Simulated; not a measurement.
Values are calculated unless marked as measured or tabulated.
Hf33+, 39 electrons, occupied as [Kr] 4d1 5p2 (not the ground configuration). Code: a radial shooting solver on a logarithmic mesh with Libxc functionals. Model: scalar-relativistic Kohn-Sham, PBE, spin-polarised, spherical densities, finite nucleus; open shells are filled with parallel spins first (spin-orbit coupling, left out, can overturn this in heavy ions); Fermi nuclear charge, rms radius 5.347 fm.

Normalised radial functions P(r) = r R(r), r in bohr:

r	4p down	5p down
0.001511	0.0094	0.0061
0.002218	0.0180	0.0116
0.003283	0.0345	0.0223
0.004819	0.0649	0.0420
0.007132	0.1211	0.0783
0.01047	0.2159	0.1396
0.01537	0.3642	0.2352
0.02275	0.5649	0.3639
0.0334	0.7420	0.4752
0.04943	0.7178	0.4516
0.07258	0.2532	0.1386
0.1074	-0.6278	-0.4294
0.1577	-1.1018	-0.6626
0.2315	-0.1893	0.0679
0.3426	1.4587	0.9304
0.503	1.6252	-0.0098
0.7444	0.5530	-1.4072
1.093	0.0513	-0.7988
1.617	0.0007	-0.0838
2.375	0.0000	-0.0012

4p down: eigenvalue -1541.6 eV, 2 radial nodes at r = 0.0821, 0.242 bohr, <r> = 0.437 bohr, 90 % of the charge inside 0.624 bohr. 5p down (empty): eigenvalue -864.66 eV, 3 radial nodes at r = 0.0805, 0.226, 0.502 bohr, <r> = 0.769 bohr, 90 % of the charge inside 1.07 bohr.

The calculation behind this took 0.2 s on one thread (processor not recorded).
